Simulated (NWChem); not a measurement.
|  | SMILES | formula | geometry optimised at |
|---|---|---|---|
| A | [SH][ZrH2][SH] | ZrH4S2 | PBE-D3(BJ)/def2-SVP |
| B | [SiH3]I | SiH3I | PBE0/def2-SVP |
| C | [O]([SiH](F)F)[GeH3] | GeSiH4OF2 | B3LYP/6-31G* (spherical d) |
| D | CB(O)O | CH5BO2 | B3LYP/6-31G* (spherical d) |

Problem. Rank by static isotropic polarisability, lowest first, as NWChem gives it at PBE/def2-SVPD; def2 core potentials past Kr. Flexible species stand in one conformer each, which need not be the lowest.

Solution. D (38.2 bohr³), C (60.2 bohr³), B (66.6 bohr³), A (97.3 bohr³)
